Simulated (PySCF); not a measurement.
**Basis-set dependence of population analyses: `O=C[SiH2][GeH3]`**

CH6GeOSi.
Geometry (PBE0-D3(BJ)/def2-SVP, Å), atoms numbered from 1 in this order:
```
atom  x, y, z in Å
O1     1.379   -1.763   -0.184
C2     1.749   -0.616   -0.219
Si3    0.488    0.849   -0.064
Ge4   -1.633   -0.194    0.202
H5     2.844   -0.387   -0.345
H6     0.590    1.691   -1.298
H7     0.885    1.700    1.102
H8    -1.931   -1.072   -1.024
H9    -1.619   -1.066    1.468
H10   -2.745    0.863    0.338
```

PBE0 throughout (PySCF), one geometry, spherical d and f functions. The structure is a single PBE0-D3(BJ)/def2-SVP conformer in the gas phase; no vibrational or solvent corrections. The calculation is non-relativistic, for germanium too. Atoms taken as equivalent share a column and are averaged.

Mulliken charges (e):

```tsv
basis	functions	O1	C2	Si3	Ge4	H5	H6/H7	H8/H9/H10
STO-3G	43	-0.179	-0.057	+0.438	+0.173	+0.051	-0.109	-0.070
pcSseg-0	68	-0.422	-0.167	+0.335	+0.005	+0.220	+0.003	+0.008
6-31G	70	-0.340	-0.048	+0.339	+0.209	+0.149	-0.081	-0.049
6-31G*	90	-0.333	+0.035	+0.288	-0.182	+0.142	-0.049	+0.049
cc-pVDZ	103	-0.185	+0.040	+0.148	+0.088	+0.030	-0.025	-0.024
def2-SVP	108	-0.208	-0.007	+0.232	+0.127	+0.048	-0.038	-0.039
aug-cc-pVDZ	163	-0.385	+0.364	-0.283	-0.523	-0.286	+0.244	+0.208
def2-TZVP	183	-0.246	+0.058	+0.049	-0.015	+0.088	0.000	+0.022
cc-pVTZ	221	-0.227	+0.052	+0.120	+0.186	+0.063	-0.017	-0.054
```

IAO charges (e):

| basis | functions | O1 | C2 | Si3 | Ge4 | H5 | H6/H7 | H8/H9/H10 |
| --- | --- | --- | --- | --- | --- | --- | --- | --- |
| STO-3G | 43 | -0.175 | -0.142 | +0.415 | +0.401 | +0.085 | -0.108 | -0.123 |
| pcSseg-0 | 68 | -0.305 | -0.001 | +0.249 | +0.115 | +0.113 | -0.040 | -0.030 |
| 6-31G | 70 | -0.322 | +0.007 | +0.275 | +0.173 | +0.116 | -0.053 | -0.047 |
| 6-31G* | 90 | -0.346 | +0.029 | +0.391 | +0.158 | +0.098 | -0.087 | -0.052 |
| cc-pVDZ | 103 | -0.338 | +0.029 | +0.376 | +0.189 | +0.097 | -0.085 | -0.061 |
| def2-SVP | 108 | -0.339 | +0.027 | +0.387 | +0.195 | +0.096 | -0.089 | -0.063 |
| aug-cc-pVDZ | 163 | -0.361 | +0.038 | +0.378 | +0.190 | +0.103 | -0.084 | -0.060 |
| def2-TZVP | 183 | -0.361 | +0.031 | +0.409 | +0.197 | +0.102 | -0.093 | -0.064 |
| cc-pVTZ | 221 | -0.357 | +0.032 | +0.396 | +0.197 | +0.102 | -0.090 | -0.063 |

Hirshfeld charges (e):

```tsv
basis	functions	O1	C2	Si3	Ge4	H5	H6/H7	H8/H9/H10
STO-3G	43	-0.135	+0.016	+0.287	+0.166	+0.002	-0.077	-0.060
pcSseg-0	68	-0.192	+0.045	+0.216	+0.218	+0.034	-0.065	-0.064
6-31G	70	-0.192	+0.056	+0.198	+0.199	+0.042	-0.060	-0.061
6-31G*	90	-0.193	+0.060	+0.213	+0.161	+0.040	-0.064	-0.052
cc-pVDZ	103	-0.182	+0.050	+0.228	+0.197	+0.034	-0.070	-0.063
def2-SVP	108	-0.191	+0.054	+0.236	+0.197	+0.034	-0.070	-0.063
aug-cc-pVDZ	163	-0.202	+0.045	+0.233	+0.201	+0.042	-0.066	-0.062
def2-TZVP	183	-0.202	+0.047	+0.233	+0.200	+0.040	-0.068	-0.061
cc-pVTZ	221	-0.195	+0.049	+0.229	+0.202	+0.040	-0.067	-0.064
```

ESP-fitted charges (e):

```json
{"basis": "STO-3G", "functions": "43", "O1": "-0.262", "C2": "+0.222", "Si3": "+0.223", "Ge4": "+0.114", "H5": "-0.022", "H6/H7": "-0.075", "H8/H9/H10": "-0.042"}
{"basis": "pcSseg-0", "functions": "68", "O1": "-0.416", "C2": "+0.352", "Si3": "+0.178", "Ge4": "+0.123", "H5": "+0.012", "H6/H7": "-0.068", "H8/H9/H10": "-0.038"}
{"basis": "6-31G", "functions": "70", "O1": "-0.428", "C2": "+0.395", "Si3": "+0.176", "Ge4": "+0.154", "H5": "-0.005", "H6/H7": "-0.076", "H8/H9/H10": "-0.047"}
{"basis": "6-31G*", "functions": "90", "O1": "-0.365", "C2": "+0.308", "Si3": "+0.247", "Ge4": "-0.013", "H5": "0.000", "H6/H7": "-0.081", "H8/H9/H10": "-0.005"}
{"basis": "cc-pVDZ", "functions": "103", "O1": "-0.353", "C2": "+0.306", "Si3": "+0.186", "Ge4": "+0.099", "H5": "-0.001", "H6/H7": "-0.069", "H8/H9/H10": "-0.033"}
{"basis": "def2-SVP", "functions": "108", "O1": "-0.374", "C2": "+0.336", "Si3": "+0.177", "Ge4": "+0.125", "H5": "-0.006", "H6/H7": "-0.070", "H8/H9/H10": "-0.039"}
{"basis": "aug-cc-pVDZ", "functions": "163", "O1": "-0.398", "C2": "+0.350", "Si3": "+0.159", "Ge4": "+0.151", "H5": "0.000", "H6/H7": "-0.065", "H8/H9/H10": "-0.044"}
{"basis": "def2-TZVP", "functions": "183", "O1": "-0.387", "C2": "+0.331", "Si3": "+0.185", "Ge4": "+0.130", "H5": "+0.003", "H6/H7": "-0.071", "H8/H9/H10": "-0.040"}
{"basis": "cc-pVTZ", "functions": "221", "O1": "-0.376", "C2": "+0.318", "Si3": "+0.184", "Ge4": "+0.127", "H5": "+0.006", "H6/H7": "-0.071", "H8/H9/H10": "-0.039"}
```

Question: Which scheme is steadiest as the basis changes?

Answer: Largest range over the bases for any column: Hirshfeld 0.09 e, ESP-fitted 0.17 e, IAO 0.29 e, Mulliken 0.73 e. Hirshfeld charges move least and Mulliken charges most, counted in e. Without the minimal STO-3G basis the ranges are Hirshfeld 0.06, ESP-fitted 0.17, IAO 0.16, Mulliken 0.73 e.

Question: How much do the charges still move between the two largest bases, def2-TZVP and cc-pVTZ?

Answer: At most, over all atoms: Mulliken 0.201 e, IAO 0.013 e, Hirshfeld 0.006 e, ESP-fitted 0.013 e.

Question: What do the same runs give for the total energy, the frontier levels and the dipole moment?

Answer: 
```
      basis  energy (Eh)  HOMO (eV)  LUMO (eV)  μ (D)
     STO-3G   -2454.1515      -3.81       2.48   1.46
   pcSseg-0   -2479.8539      -7.20      -1.57   2.20
      6-31G   -2482.4336      -7.03      -1.43   2.12
     6-31G*   -2482.5756      -6.96      -1.34   1.89
    cc-pVDZ   -2482.8566      -6.97      -1.40   1.79
   def2-SVP   -2482.4444      -7.07      -1.51   1.87
aug-cc-pVDZ   -2482.8680      -7.16      -1.71   1.99
  def2-TZVP   -2482.9396      -7.16      -1.68   1.95
    cc-pVTZ   -2482.9758      -7.13      -1.62   1.90
```

The dipole is fixed by the density alone, so its range of 0.74 D shows that the density itself changes with the basis, not only its division among atoms.

Run times: 9 timed runs behind this (inputs of 10 atoms) needed 2.7 to 26 s of wall time each (median 8.3 s), on one thread of Arm Neoverse V2. Among them: PBE0/STO-3G NMR shielding, 2.7 s; PBE0/6-31G NMR shielding, 5.2 s; PBE0/6-31G* NMR shielding, 7.2 s; PBE0/cc-pVDZ NMR shielding, 8.4 s; PBE0/aug-cc-pVDZ NMR shielding, 16 s; PBE0/cc-pVTZ NMR shielding, 26 s. Each time covers all that its run computed. The hosts were shared with other jobs, which can slow a run.
